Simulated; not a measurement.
`N[SiH2]C1O[SiH2]1` + H–F → `FC1O[SiH2]1` + `N[SiH3]` at 400 K and 1 bar (substitution at a C–Si bond).

Computed with an electronic-structure code on PBE0-D4/def2-TZVP structures; ΔE is electronic, products minus reactants. CCSD(T)/CBS adds triple-zeta CCSD(T) − MP2 to the extrapolated MP2 energy (def2 sets, frozen cores). This one scheme is used for every species. One conformer a species, not always the lowest.

```csv
species,CCSD(T)/CBS energy (Eh),H − E (kJ/mol),S (J/(mol·K))
`N[SiH2]C1O[SiH2]1`,-750.30401,248.0,396.6
H–F,-100.39570,36.5,182.2
`FC1O[SiH2]1`,-503.86425,126.2,307.4
`N[SiH3]`,-346.80422,153.0,285.3
```

H − E and S are ideal-gas, rigid-rotor, harmonic terms from PBE0-D4/def2-TZVP, for one conformer and one mirror image of each species. 1 Eh = 2625.50 kJ/mol, R = 8.31446 J/(mol·K).

Task: By hand: ΔE, ΔH, ΔS and ΔG.

Result: ΔE = (-503.86425) + (-346.80422) − (-750.30401) − (-100.39570) = 0.03124 Eh = 82.0 kJ/mol. Δ(H − E) = 126.2 + 153.0 − 248.0 − 36.5 = -5.3, so ΔH = 76.7 kJ/mol. ΔS = 307.4 + 285.3 − 396.6 − 182.2 = 13.9 J/(mol·K). ΔG = 76.7 − 400 × (13.9)/1000 = 71.1 kJ/mol.

Task: By hand: the equilibrium constant, and the temperature at which ΔG would vanish if ΔH and ΔS stayed fixed.

Result: log₁₀ K = −ΔG/(RT ln 10) = -9.3. ΔG = 0 at ΔH/ΔS = 5518 K, far beyond where these terms or the molecules hold.

The number of gas molecules stays the same, so ΔS is small and ΔH decides. A doubt of 5 kJ/mol in ΔE shifts log₁₀ K by 0.7 here. Other conformers and mirror images would add mixing entropy, several J/(mol·K) or more a flexible species. These are equilibria of isolated gas molecules and say nothing of rates. Largest T1 diagnostic: 0.015 (customary marks: 0.02 for closed shells, 0.045 for open ones).

Wall times of runs on species here (2 to 12 atoms): PBE0-D4/def2-TZVP relaxation (4 runs), 0.76 to 34 s each; PBE0-D4/def2-TZVP vibrational analysis (4 runs), 1.2 s to 10 min each. They ran on 2 to 4 threads of Arm Neoverse V1 or Arm Neoverse V2 (where recorded). Some hosts were shared, and the program was a development build.
